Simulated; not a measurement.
`C[SiH2][SiH](O)F` + H₂ → `O[SiH2]F` + `C[SiH3]` at 298.15 K and 1 bar (hydrogenolysis of the Si–Si bond).

Isolated molecules relaxed with PBE0-D4/def2-TZVP; ΔE leaves out vibrations. CCSD(T)/CBS adds triple-zeta CCSD(T) − MP2 to the extrapolated MP2 energy (def2 sets, frozen cores). This one scheme is used for every species. One conformer a species, not always the lowest.

```json
{"species": "`C[SiH2][SiH](O)F`", "CCSD(T)/CBS energy (Eh)": "-795.51430", "H − E (kJ/mol)": "235.1", "S (J/(mol·K))": "379.1"}
{"species": "H₂", "CCSD(T)/CBS energy (Eh)": "-1.17544", "H − E (kJ/mol)": "35.1", "S (J/(mol·K))": "130.4"}
{"species": "`O[SiH2]F`", "CCSD(T)/CBS energy (Eh)": "-465.96250", "H − E (kJ/mol)": "103.3", "S (J/(mol·K))": "276.2"}
{"species": "`C[SiH3]`", "CCSD(T)/CBS energy (Eh)": "-330.73916", "H − E (kJ/mol)": "173.3", "S (J/(mol·K))": "255.5"}
```

H − E and S are ideal-gas, rigid-rotor, harmonic terms from PBE0-D4/def2-TZVP, for one conformer and one mirror image of each species. The MP2-based limit puts H₂ 0.8 mEh under its directly extrapolated value; such offsets cancel only in part. 1 Eh = 2625.50 kJ/mol, R = 8.31446 J/(mol·K).

Task: By hand: ΔE, ΔH, ΔS and ΔG.

Result: ΔE = (-465.96250) + (-330.73916) − (-795.51430) − (-1.17544) = -0.01192 Eh = -31.3 kJ/mol. Δ(H − E) = 103.3 + 173.3 − 235.1 − 35.1 = 6.4, so ΔH = -24.9 kJ/mol. ΔS = 276.2 + 255.5 − 379.1 − 130.4 = 22.2 J/(mol·K). ΔG = -24.9 − 298.15 × (22.2)/1000 = -31.5 kJ/mol.

Task: By hand: the equilibrium constant, and the temperature at which ΔG would vanish if ΔH and ΔS stayed fixed.

Result: log₁₀ K = −ΔG/(RT ln 10) = 5.5. ΔH and −TΔS have one sign here, so there is no such temperature.

ΔH outweighs TΔS. A doubt of 5 kJ/mol in ΔE shifts log₁₀ K by 0.9 here. Other conformers and mirror images would add mixing entropy, several J/(mol·K) or more a flexible species. Modes under 60 cm⁻¹, often nearly free rotors, make the harmonic entropy too high. These are equilibria of isolated gas molecules and say nothing of rates. Largest T1 diagnostic: 0.012 (customary marks: 0.02 for closed shells, 0.045 for open ones).

Wall-clock times of runs on species here (2 to 12 atoms): PBE0-D4/def2-TZVP relaxation (4 runs), 0.15 to 51 s each; PBE0-D4/def2-TZVP vibrational analysis (4 runs), 0.15 s to 4.6 min each. They ran on 2 to 4 threads of Arm Neoverse N1 or Arm Neoverse V2 (where recorded). Some hosts were shared with other jobs. The program was a development build.
